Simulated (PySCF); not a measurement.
CH$_{7}$GaO (SMILES O.[CH3][GaH2]), singlet, geometry from GFN2-xTB (such geometries of metal compounds can be far from the true shape).

Here is a job for PySCF.
```python
from pyscf import gto, scf
from pyscf.prop import polarizability

mol = gto.M(
    atom='''
Ga    0.40981211   -0.20298852   -0.12588706
H     1.13777247   -0.92203608    1.05972926
H     1.38525351    0.74073875   -0.91717096
C    -1.30780058   -0.85921382   -0.93432684
H    -1.79882160   -0.07762836   -1.52393591
H    -2.01103898   -1.17908800   -0.15890791
H    -1.15845791   -1.71266717   -1.60214474
O    -0.26484684    1.35821583    1.22551465
H    -0.71766023    2.17251415    0.97672975
H     0.42435533    1.56036727    1.87004309
''',
    basis='6-31g*',
    verbose=4,
)

mf = scf.RHF(mol)
mf.kernel()
alpha = mf.Polarizability().polarizability()[2, 2]
print('alpha_zz =', alpha)
```

Task: What is the computed dipole moment (HF/6-31G*, polarisability run with PySCF)?

Result: 4.17 D

Task: Predict the HOMO energy from HF/6-31G*, polarisability.

Result: -10.19 eV

Task: What Mulliken (on the basis functions themselves) charges in atom order does HF/6-31G*, polarisability give?

Result: Ga1 0.32, H2 -0.10, H3 -0.10, C4 -0.72, H5 0.16, H6 0.17, H7 0.17, O8 -0.90, H9 0.50, H10 0.51

Task: Estimate the total energy that HF/6-31G*, polarisability returns for this input.

Result: -2039.743031 Ha
